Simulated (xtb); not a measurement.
xtb was given this input:
```
$ xtb mol.xyz --gfn 2 --chrg 1 --opt vtight --json

# file mol.xyz
4

O     -0.00442315    -0.06328300     0.19164858
H     -0.53935611    -0.76374090    -0.07617528
H     -0.30981039     0.85319986    -0.05886622
H      0.99009560    -0.11293996    -0.04859427
```

### Question
What does this run give for the HOMO-LUMO gap, total energy at the end of the optimisation?

### Answer

The HOMO-LUMO gap comes out as 13.85 eV and the total energy at the end of the optimisation is -5.0882 Eh.
